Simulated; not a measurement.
All-electron atom: Md I in [Rn] 5f13 7s2. Method: scalar-relativistic Kohn-Sham, OLYP, spin-unpolarised, spherical densities, finite nucleus; Fermi nuclear charge, rms radius 5.89 fm (estimated from 0.836 A^(1/3) + 0.57 fm); computed with a radial shooting solver on a logarithmic mesh with Libxc functionals.

Radial electron density D(r) = 4 pi r^2 rho(r):

r (bohr)   D(r) (e/bohr)
0.0006835          23.24
0.0008086          28.53
0.0009489          34.50
0.001114           41.50
0.001307           49.58
0.001533           58.81
0.0018             69.17
0.002129           81.14
0.002498           93.35
0.002932           106.0
0.00344            118.4
0.004037           130.0
0.004738           139.8
0.005604           147.3
0.006577           150.7
0.007718           150.3
0.009057           146.3
0.01063            140.0
0.01247            133.6
0.01475            130.5
0.01731            134.0
0.02032            145.8
0.02384            164.5
0.02798            185.3
0.0331             201.2
0.03884            203.6
0.04558            192.2
0.05349            174.0
0.06277            162.4
0.07367            167.5
0.08714            186.9
0.1023             200.2
0.12               190.6
0.1408             160.7
0.1653             134.1
0.1939             131.7
0.2294             146.6
0.2692             147.7
0.3159             121.5
0.3708             83.87
0.4351             59.50
0.5147             53.75
0.604              53.48
0.7088             47.64
0.8318             37.34
0.9761             27.69
1.145              20.54
1.355              14.69
1.59               9.877
1.866              5.966
2.19               3.299
2.57               1.815
3.016              1.112
3.567             0.7567
4.186             0.5253
4.912             0.3259
5.765             0.1747
6.765            0.08058
7.939            0.03114
9.391           0.008847
11.02           0.001931
12.93          0.0002928

D(r) has 5 maxima, at r = 0.00701, 0.0367, 0.105, 0.251, 0.562 bohr, and minima at 0.0148, 0.0648, 0.182, 0.515 bohr, inside which lie 1.80, 10.66, 30.35, 63.64 electrons.

The calculation behind this took 0.16 s of wall time on one thread (processor not recorded).
